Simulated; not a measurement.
The numbers below are computed, except where a source is named.
Bk, configuration [Xe] 4f14 5d10 5f9 6s(up 1, down 1) 6p6 7s2. Level of theory: scalar-relativistic Kohn-Sham, r2SCAN, spin-polarised, spherical densities, finite nucleus; open shells are filled with parallel spins first (spin-orbit coupling, left out, can overturn this in heavy ions); meta-GGA in the generalised Kohn-Sham scheme; Fermi nuclear charge, rms radius 5.82 fm (estimated from 0.836 A^(1/3) + 0.57 fm) (a radial shooting solver on a logarithmic mesh with Libxc functionals).

Unscreened Slater integrals over Kohn-Sham orbitals (eV). They are taken over the spin-up orbitals.

integral     value
F0(7s,7s)   6.1812
F0(7s,5f)   7.8895
G3(7s,5f)  0.40169
F0(7s,6p)   7.6974
G1(7s,6p)  0.66828
F0(5f,5f)   20.571
F2(5f,5f)   10.048
F4(5f,5f)   6.5110
F6(5f,5f)   4.7634
F0(5f,6p)   16.497
F2(5f,6p)   7.2641
G2(5f,6p)   4.8707
G4(5f,6p)   3.5603
F0(6p,6p)   14.688
F2(6p,6p)   7.9903

Derived for the open shells (J is the average intra-shell exchange parameter used in DFT+U). 5f: F4/F2 = 0.648, F6/F2 = 0.474, J = (286 F2 + 195 F4 + 250 F6)/6435 = 0.8289 eV.

Time and hardware: the run behind this took 0.46 s of wall time on one thread (processor not recorded).
